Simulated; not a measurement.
Program: an electronic-structure code.

input.yaml

```yaml
crystal:
  periodic: [false, false, false]
  atoms:
    - { symbol: S, position_ang: [-2.015599, 0.997002, -0.062118] }
    - { symbol: C, position_ang: [-0.21727, 0.749514, -0.279265] }
    - { symbol: C, position_ang: [0.472181, -0.095303, 0.78964] }
    - { symbol: C, position_ang: [1.036209, -1.245006, 0.334208] }
    - { symbol: Al, position_ang: [0.32281, -0.815503, -1.397918] }
    - { symbol: H, position_ang: [-2.005312, 1.714225, 1.092712] }
    - { symbol: H, position_ang: [0.273647, 1.724727, -0.430331] }
    - { symbol: H, position_ang: [0.484986, 0.23879, 1.842114] }
    - { symbol: H, position_ang: [1.575593, -1.939433, 0.982722] }
    - { symbol: H, position_ang: [0.155856, -1.380113, -2.868765] }
magnetization:
  spin_polarized: true
basis:
  gaussian: { orbitals: def2-SVP }
hamiltonian:
  xc: b3lyp
neb:
  order_check: false
  images: 6
  f_tol: 0.05
  max_iterations: 8
  climbing: false
  final_atoms:
    - { symbol: S, position_ang: [-1.5098129, 1.64024784, 0.02676923] }
    - { symbol: C, position_ang: [-0.35446534, 0.36618276, -0.16150895] }
    - { symbol: C, position_ang: [0.27793691, -0.36208188, 0.89499191] }
    - { symbol: C, position_ang: [1.09162095, -1.40379807, 0.42504204] }
    - { symbol: Al, position_ang: [0.5531598, -0.87944528, -1.35639229] }
    - { symbol: H, position_ang: [-1.08481296, 1.94051161, 1.46523137] }
    - { symbol: H, position_ang: [-1.41626914, 2.01380278, -1.44650598] }
    - { symbol: H, position_ang: [0.14173666, -0.11436838, 1.96153254] }
    - { symbol: H, position_ang: [1.67177714, -2.04517159, 1.08935744] }
    - { symbol: H, position_ang: [0.71222986, -1.2069798, -2.89551832] }
  initial_path:
    images:
      - { positions_ang: [[-2.015599, 0.997002, -0.062118], [-0.21727, 0.749514, -0.279265], [0.472181, -0.095303, 0.78964], [1.036209, -1.245006, 0.334208], [0.32281, -0.815503, -1.397918], [-2.005312, 1.714225, 1.092712], [0.273647, 1.724727, -0.430331], [0.484986, 0.23879, 1.842114], [1.575593, -1.939433, 0.982722], [0.155856, -1.380113, -2.868765]] }
      - { positions_ang: [[-1.92557106, 0.98160609, -0.04201902], [-0.14419465, 0.7235725, -0.22106894], [0.46998804, -0.09264891, 0.88774229], [1.02150317, -1.23463903, 0.3713562], [0.35224739, -0.75630765, -1.38811708], [-1.88904477, 1.77548081, 1.08176238], [-0.03960348, 1.58758924, -0.6982511], [0.50118415, 0.22172753, 1.94441539], [1.51306083, -1.99506592, 0.93799797], [0.22353139, -1.26241466, -2.87081909]] }
      - { positions_ang: [[-1.83554312, 0.96621018, -0.02192004], [-0.07111931, 0.69763099, -0.16287287], [0.46779507, -0.08999482, 0.98584457], [1.00679734, -1.22427206, 0.40850441], [0.38168479, -0.6971123, -1.37831616], [-1.77277754, 1.83673663, 1.07081276], [-0.35285397, 1.45045148, -0.96617121], [0.5173823, 0.20466506, 2.04671678], [1.45052866, -2.05069885, 0.89327394], [0.29120679, -1.14471632, -2.87287319]] }
      - { positions_ang: [[-1.74551518, 0.95081427, -0.00182106], [0.00195604, 0.67168949, -0.10467681], [0.46560211, -0.08734073, 1.08394686], [0.9920915, -1.21390508, 0.44565261], [0.41112218, -0.63791695, -1.36851524], [-1.65651032, 1.89799244, 1.05986314], [-0.66610445, 1.31331372, -1.23409131], [0.53358046, 0.1876026, 2.14901817], [1.38799649, -2.10633177, 0.84854991], [0.35888218, -1.02701798, -2.87492728]] }
      - { positions_ang: [[-1.67326003, 1.04270653, 0.01087712], [-0.01764329, 0.61692788, -0.08785451], [0.43785295, -0.125452, 1.09899713], [1.0000075, -1.23658967, 0.45862891], [0.4440293, -0.64705156, -1.36258299], [-1.52501045, 1.9303191, 1.1130802], [-0.90752105, 1.35461026, -1.37925916], [0.48454484, 0.1371514, 2.16607796], [1.40173708, -2.12143729, 0.86378354], [0.43836416, -1.00228466, -2.87874918]] }
      - { positions_ang: [[-1.61877765, 1.24188697, 0.01617449], [-0.12991731, 0.53334618, -0.11240599], [0.3845476, -0.20432862, 1.03099539], [1.03054531, -1.2923258, 0.44743328], [0.48040613, -0.72451613, -1.36051943], [-1.37827796, 1.9337166, 1.23046392], [-1.07710374, 1.5743411, -1.40167477], [0.37027544, 0.05331147, 2.09789616], [1.49175043, -2.09601539, 0.93897484], [0.52965273, -1.07051638, -2.88433889]] }
      - { positions_ang: [[-1.56429527, 1.4410674, 0.02147186], [-0.24219133, 0.44976447, -0.13695747], [0.33124226, -0.28320525, 0.96299365], [1.06108313, -1.34806193, 0.43623766], [0.51678297, -0.80198071, -1.35845586], [-1.23154546, 1.9371141, 1.34784765], [-1.24668644, 1.79407194, -1.42409037], [0.25600605, -0.03052845, 2.02971435], [1.58176379, -2.07059349, 1.01416614], [0.62094129, -1.13874809, -2.8899286]] }
      - { positions_ang: [[-1.5098129, 1.64024784, 0.02676923], [-0.35446534, 0.36618276, -0.16150895], [0.27793691, -0.36208188, 0.89499191], [1.09162095, -1.40379807, 0.42504204], [0.5531598, -0.87944528, -1.35639229], [-1.08481296, 1.94051161, 1.46523137], [-1.41626914, 2.01380278, -1.44650598], [0.14173666, -0.11436838, 1.96153254], [1.67177714, -2.04517159, 1.08935744], [0.71222986, -1.2069798, -2.89551832]] }
  spring: -5.0
```

Command:

```bash
$ dft run input.yaml --threads 2 --pin off --max-ram 3072MiB --backend cpu --events-out ev --progress --plain --runs-dir out
```

Problem. What does the program answer?

Solution. The program refused the input.

```
Error: invalid value for `neb.spring`: must be finite and > 0; got -5 eV/Å²
```

Timing: the B3LYP/def2-SVP path search behind this (10 atoms in its input) lasted 0.03 s of wall time on 2 threads of Arm Neoverse V1. The host was shared with other jobs. The program was a development build.
